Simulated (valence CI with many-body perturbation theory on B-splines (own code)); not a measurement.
## Level structure of Cf⁸³⁺

Method: relativistic CI+MBPT: five valence electrons over a frozen Dirac-Fock core [Ne], a basis of 11 s, 11 p, 10 d, 8 f, 5 g, 2 h functions for each j, with the one-electron correlation potential Σ1 (screened to all orders), the two-electron term Σ2, the three-electron term Σ3, Breit, model QED; selected single and double excitations, second order for the rest, scaled by the run's own slope (own B-spline code, finite nucleus).

No measured spectrum was set against this ion. As an estimate, large intervals hold to a few tenths of a per cent, small ones and those within an open d or f shell to about a per cent. Among the levels kept, up to 3400 cm⁻¹ of a level comes from second order outside the variational space, and about a tenth of that is noise between levels of different J, which matters for small intervals.

Levels 136 to 175 of 175, with energies above the lowest level, (3s^2 3p1/2^2 3p3/2) J=3/2. "Leading %" is the weight of the configuration and term that name the level; weights of strongly mixed levels are sums over their largest components and can fall short. In the jj column 3d3/2^4 stands for four electrons in 3d with j = 3/2. Lifetimes count E1, E2, E3, M1 and M2 decay at the calculated energies, and are blank where another channel may lead or the interval is too uncertain; long ones can be off by a factor of two.

```
No.  Configuration  Term     J  E (eV)  Leading %  Lifetime     Second component                     Leading jj
136      3s 3p3 3d   2D°   5/2  3808.6         38    100 fs   22 % 3s 3p3 3d 4P°  3s 3p1/2 3p3/2^2 3d5/2 (92 %)
137         3p4 3d    2D   3/2  3808.7         25   44.5 fs   13 % 3s 3p2 3d2 4F  3s 3p1/2 3p3/2 3d3/2^2 (56 %)
138      3s 3p3 3d   4D°   7/2  3812.9         38   23.0 fs   20 % 3s 3p3 3d 2F°  3s 3p1/2 3p3/2^2 3d5/2 (95 %)
139      3s 3p3 3d   2F°   7/2  3815.7         41   56.9 fs   20 % 3s 3p3 3d 4D°  3s 3p1/2 3p3/2^2 3d5/2 (84 %)
140      3s 3p3 3d   2P°   3/2  3815.7         22   87.1 fs   15 % 3s 3p3 3d 2D°  3s 3p1/2 3p3/2^2 3d5/2 (77 %)
141      3s 3p3 3d   2D°   5/2  3820.1         30   55.5 fs   23 % 3s 3p3 3d 2F°  3s 3p1/2 3p3/2^2 3d5/2 (84 %)
142      3s 3p3 3d   2S°   1/2  3824.9         21   65.1 fs   19 % 3s 3p3 3d 4D°  3s 3p1/2 3p3/2^2 3d5/2 (67 %)
143     3s 3p2 3d2    2D   3/2  3826.8         19   25.6 fs   13 % 3s 3p2 3d2 4P  3s 3p1/2 3p3/2 3d3/2^2 (84 %)
144     3s 3p2 3d2    4G   5/2  3828.3         27   20.0 fs   20 % 3s 3p2 3d2 2F  3s 3p1/2 3p3/2 3d3/2^2 (96 %)
145      3s 3p3 3d   2D°   3/2  3835.4         33   33.5 fs   20 % 3s 3p3 3d 2P°  3s 3p1/2 3p3/2^2 3d5/2 (85 %)
146     3s 3p2 3d2    2G   7/2  3835.6         27   21.3 fs   24 % 3s 3p2 3d2 4H  3s 3p1/2 3p3/2 3d3/2^2 (96 %)
147         3p4 3d    2D   3/2  3838.9         21   20.9 fs   10 % 3s 3p2 3d2 4P  3s 3p1/2 3p3/2 3d3/2^2 (54 %)
148     3s 3p2 3d2    4G   5/2  3839.9         18   21.0 fs   12 % 3s 3p2 3d2 6D  3s 3p1/2 3p3/2 3d3/2^2 (98 %)
149      3s 3p3 3d   2D°   3/2  3842.3         28   34.1 fs   13 % 3s 3p3 3d 2P°  3s 3p1/2 3p3/2^2 3d5/2 (74 %)
150     3s 3p2 3d2    4D   3/2  3842.5         25   17.2 fs   16 % 3s 3p2 3d2 6D  3s 3p1/2 3p3/2 3d3/2^2 (93 %)
151      3s 3p3 3d   4D°   5/2  3842.8         13   26.7 fs   13 % 3s 3p3 3d 2D°  3s 3p1/2 3p3/2^2 3d5/2 (74 %)
152     3s2 3p 3d2   4G°   9/2  3846.8         45   17.8 fs   21 % 3s 3p3 3d 2G°  3s^2 3p3/2 3d3/2 3d5/2 (68 %)
153     3s2 3p 3d2   2H°  11/2  3849.4         72   37.6 fs  25 % 3s2 3p 3d2 4G°  3s^2 3p3/2 3d3/2 3d5/2 (96 %)
154     3s 3p2 3d2    2D   5/2  3852.3         25   29.3 fs   18 % 3s 3p2 3d2 4P  3s 3p1/2 3p3/2 3d3/2^2 (96 %)
155     3s 3p2 3d2    4P   1/2  3852.4         22   12.9 fs   21 % 3s 3p2 3d2 6D  3s 3p1/2 3p3/2 3d3/2^2 (82 %)
156     3s 3p2 3d2    4D   7/2  3855.1         10   13.1 fs    9 % 3s 3p2 3d2 2F  3s 3p1/2 3p3/2 3d3/2^2 (73 %)
157     3s2 3p 3d2   4F°   7/2  3858.4         27   14.4 fs   17 % 3s 3p3 3d 2F°  3s^2 3p3/2 3d3/2 3d5/2 (63 %)
158     3s2 3p 3d2   2G°   7/2  3863.3         40   29.0 fs  19 % 3s2 3p 3d2 4D°  3s^2 3p3/2 3d3/2 3d5/2 (92 %)
159     3s2 3p 3d2   4D°   5/2  3865.9         41   19.8 fs  19 % 3s2 3p 3d2 4P°  3s^2 3p3/2 3d3/2 3d5/2 (77 %)
160     3s2 3p 3d2   4P°   5/2  3866.9         23   20.4 fs  18 % 3s2 3p 3d2 2D°  3s^2 3p3/2 3d3/2 3d5/2 (76 %)
161     3s2 3p 3d2   4D°   3/2  3871.2         24   16.8 fs  17 % 3s2 3p 3d2 2D°  3s^2 3p3/2 3d3/2 3d5/2 (68 %)
162        3s2 3d3    2D   3/2  3875.5         12   14.9 fs      10 % 3s2 3d3 4F  3s 3p1/2 3p3/2 3d3/2^2 (58 %)
163     3s2 3p 3d2   2S°   1/2  3880.0         22   13.9 fs   20 % 3s 3p3 3d 2S°  3s^2 3p3/2 3d3/2 3d5/2 (60 %)
164     3s 3p2 3d2    2P   1/2  3884.4         37   12.9 fs   21 % 3s 3p2 3d2 4D  3s 3p1/2 3p3/2 3d3/2^2 (98 %)
165     3s2 3p 3d2   2G°   7/2  3890.4         32   17.9 fs  15 % 3s2 3p 3d2 2F°  3s^2 3p3/2 3d3/2 3d5/2 (79 %)
166     3s2 3p 3d2   2G°   9/2  3894.4         61   21.6 fs  16 % 3s2 3p 3d2 2H°  3s^2 3p3/2 3d3/2 3d5/2 (86 %)
167     3s2 3p 3d2   4D°   5/2  3899.3         30   16.0 fs  20 % 3s2 3p 3d2 2D°  3s^2 3p3/2 3d3/2 3d5/2 (71 %)
168     3s2 3p 3d2   2D°   3/2  3902.9         49   23.2 fs  10 % 3s2 3p 3d2 4P°  3s^2 3p3/2 3d3/2 3d5/2 (88 %)
169     3s 3p2 3d2    2F   5/2  3903.6         29   9.56 fs   19 % 3s 3p2 3d2 4G  3s 3p1/2 3p3/2 3d3/2^2 (89 %)
170     3s 3p2 3d2    2D   3/2  3908.0         26   11.4 fs   13 % 3s 3p2 3d2 4F  3s 3p1/2 3p3/2 3d3/2^2 (84 %)
171     3s2 3p 3d2   4S°   3/2  3910.1         23   13.4 fs   12 % 3s 3p3 3d 2P°  3s^2 3p3/2 3d3/2 3d5/2 (64 %)
172     3s 3p2 3d2    2P   1/2  3912.5         31   10.4 fs   22 % 3s 3p2 3d2 4D  3s 3p1/2 3p3/2 3d3/2^2 (91 %)
173     3s2 3p 3d2   2P°   1/2  3913.2         70   27.3 fs  19 % 3s2 3p 3d2 4D°  3s^2 3p3/2 3d3/2 3d5/2 (93 %)
174     3s2 3p 3d2   2F°   5/2  3915.4         64   19.5 fs  12 % 3s2 3p 3d2 2D°  3s^2 3p3/2 3d3/2 3d5/2 (81 %)
175        3s2 3d3    2D   3/2  3973.3         27   7.33 fs      23 % 3s2 3d3 4F            3s^2 3d3/2^3 (62 %)
```

Where two levels of one J and parity lie close, their mixing, g and order are uncertain.

Run time: the calculation behind this needed 2.7 min on one thread of Arm Neoverse V1. The host was shared, so the time is rough.
